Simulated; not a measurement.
Values are calculated unless marked as measured or tabulated.
Ionisation of the thorium ion Th3+, [Rn] 5f1, to Th4+, [Rn], under several functionals. Dirac Kohn-Sham, spin-unpolarised, spherical densities, finite nucleus; open shells fill j = l - 1/2 first; a radial shooting solver on a logarithmic mesh with Libxc functionals.

functional                               E(Th3+) (hartree)  Exc (hartree)  IE (eV)  -e(HOMO) (eV)  <r> HOMO (bohr)  IE error (eV)
HCTH/407                                       -26534.6986      -473.2556   30.072         23.408            1.544         +1.424
RPBE                                           -26521.5004      -459.6470   29.357         22.779            1.570         +0.709
PW91                                           -26523.0214      -461.1839   29.475         22.896            1.570         +0.827
SOGGA                                          -26513.5070      -451.5856   29.353         22.768            1.566         +0.705
LDA (Slater exchange, VWN5 correlation)        -26507.4043      -445.4308   29.671         23.080            1.565         +1.023
exchange-only LDA                              -26497.9684      -435.9154   28.024         21.500            1.585         -0.624
B86b exchange with PBE correlation             -26522.5019      -460.6572   29.416         22.836            1.568         +0.768
revPBE                                         -26521.3080      -459.4539   29.354         22.773            1.568         +0.706

NIST Atomic Spectra Database: 28.65 eV (measured). Closest: exchange-only LDA. The Delta-SCF values span 2.05 eV, the total energies 36.73 hartree. The highest occupied level is 5f5/2. Spin polarisation and multiplet splitting are left out, so open shells lie too high by an amount that depends on their filling.

Beside tabulated values, note that spin-unpolarised runs miss the spin-polarisation part of the exchange energy of open shells.

Cost: 16 timed runs behind this needed 0.15 to 0.22 s of wall time each (median 0.17 s), on one thread (processor not recorded).
